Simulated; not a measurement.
The gradient vanishes at this geometry of SnHF.

```xyz
3

Sn     0.0570     0.0000    -0.8463
H      1.3177     0.0000     0.3819
F     -1.3746     0.0000     0.4644
```
Charge 0, spin multiplicity 1.

Minimum or saddle, according to frozen-core MP2/def2-TZVP with def2 ECPs, restricted?

Minimum. Vibrational wavenumbers (cm⁻¹): 596, 647, 1799.
